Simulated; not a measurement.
Reactions of `N#[C][Sn]([F])([F])[F]`.

Isolated molecules relaxed with PBE0-D4/def2-TZVP; ΔE leaves out vibrations. CBS: MP2 limit from def2 TZ/QZ plus the TZ coupled-cluster correction, frozen cores. This one scheme is used for every species. def2 core potentials past Kr. For I, Sn, Zr outer-core shells are correlated without core-valence functions, which leaves a few kJ/mol of doubt a bond. One conformer a species, not always the lowest.

(1) Order these by ΔE at CCSD(T)/CBS, lowest first. (Estimate.)
A. `N#[C][Sn]([F])([F])[F]` + `CCC(C)C#N` → `N#[C][Sn]([F])([F])[C]#N` + `CCC(C)F`
B. `N#[C][Sn]([F])([F])[F]` + `CS[SiH](F)Cl` → `C[S][Sn]([F])([F])[F]` + `N#C[SiH](F)Cl`
C. `N#[C][Sn]([F])([F])[F]` + `O=CO` → `[OH][Sn]([F])([F])[F]` + `N#CC=O`
D. `N#[C][Sn]([F])([F])[F]` + `CO[SiH](N)F` → `[NH2][Sn]([F])([F])[F]` + `CO[SiH](F)C#N`
E. `N#[C][Sn]([F])([F])[F]` + `C#C[Si](Cl)(Cl)Cl` → `C#[C][Sn]([F])([F])[F]` + `N#C[Si](Cl)(Cl)Cl`
F. `N#[C][Sn]([F])([F])[F]` + `C[O][Zr]([CH3])([NH2])[OH]` → `[CH3][Sn]([F])([F])[C]#N` + `C[O][Zr]([NH2])([OH])[F]`
G. `N#[C][Sn]([F])([F])[F]` + HI → `[F][Sn]([F])([F])[I]` + `C#N`
H. `N#[C][Sn]([F])([F])[F]` + `[CH3][AlH][I]` → `[F][Sn]([F])([F])[I]` + `[CH3][AlH][C]#N`

Largest T1 diagnostic: 0.016, for `C[O][Zr]([NH2])([OH])[F]`.

## Answers

(1) F (-2.06 eV), G (-1.19 eV), B (-0.38 eV), H (-0.28 eV), E (-0.09 eV), D (+0.14 eV), C (+0.39 eV), A (+1.05 eV).

Wall times of runs on species here: PBE0-D4/def2-TZVP vibrational analysis (23 runs), 3.6 s to 4.7 min each. They ran on 2 to 4 threads of various AMD EPYC, Arm Neoverse and Intel Xeon processors (where recorded), plus one NVIDIA H100 GPU for 3 of the runs. Some shared hosts and GPUs; development build.
